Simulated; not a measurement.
All-electron atom: Cs4+ in [Kr] 4d10 5s2 5p3.

All-electron calculation, scalar-relativistic Kohn-Sham, B86b exchange with PBE correlation, spin-unpolarised, spherical densities, point nucleus. Program: a radial shooting solver on a logarithmic mesh with Libxc functionals.

Energy parts (hartree):
| part | energy |
|---|---|
| total | -7783.8114 |
| kinetic | 8201.7352 |
| electron-nucleus | -18754.9555 |
| Hartree | 2960.8404 |
| exchange-correlation | -191.4314 |

Orbitals (lengths in bohr, moments of r in powers of bohr; <r^-3> diverges for s and p1/2):
orbital  occ.  eigenvalue (hartree)      <r^2>  <r^-3>      <r>
1s          2             -1317.417  0.0009249       -  0.02611
2s          2             -208.0160    0.01483       -   0.1121
2p          6             -186.7601    0.01177    6589  0.09820
3s          2             -44.52487     0.1021       -   0.2990
3p          6             -37.68497     0.1022    1284   0.2969
3d         10             -27.64913    0.08836   176.7   0.2735
4s          2              -9.69306     0.5435       -   0.6940
4p          6              -7.50416     0.6197   263.1   0.7382
4d         10              -4.31459     0.8031   28.74   0.8315
5s          2              -2.42627      3.000       -    1.638
5p          3              -1.87167      3.852   41.34    1.854

The highest occupied level is 5p at -50.931 eV. The density falls to 0.001 e/bohr^3 at r = 3.42 bohr. Summed over all electrons, <r^2> = 32.20 bohr^2, which gives a Langevin (diamagnetic) susceptibility term of -25.5 x 10^-6 cm^3/mol.

The run behind this needed 0.12 s (wall time) on one thread of Intel Xeon Platinum 8375C. The host was shared, so the time is rough.
